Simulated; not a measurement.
Consider the formal exchange of groups at the Si–Ge bond: `[SiH3][GeH2][CH2]S` + `CCC(C)(C)C` → `CC(C)(C)C[SiH3]` + `[CH3][GeH2][CH2]S`.

Calculated with an electronic-structure code (gas phase, PBE0-D4/def2-TZVP geometries, no zero-point term in ΔE). CCSD(T)/CBS adds triple-zeta CCSD(T) − MP2 to the extrapolated MP2 energy (def2 sets, frozen cores). Functionals use def2-TZVPP. For Ge outer-core shells are correlated without core-valence functions, which leaves a few kJ/mol of doubt a bond. Scalar relativity is left out up to krypton. One conformer a species, not always the lowest.

```json
{"level": "ωB97M-V", "ΔE (kJ/mol)": "-8.1"}
{"level": "HF/def2-QZVPP", "ΔE (kJ/mol)": "-7.2"}
```

**Question.** What does CCSD(T)/CBS give? (An estimate is asked.)

**Answer.** The calculation gave: -5.9 kJ/mol. The listed levels differ from it by -2.2, -1.3 kJ/mol.

Largest T1 diagnostic among the species: 0.011.

CCSD(T)/CBS has its own doubt, a few kJ/mol and more with outer-core shells, so smaller differences from it don't rank the levels.

Wall time of a run on species here: PBE0-D4/def2-TZVP vibrational analysis, 4.1 min. It ran on 4 threads (processor not recorded). Development build of the program.
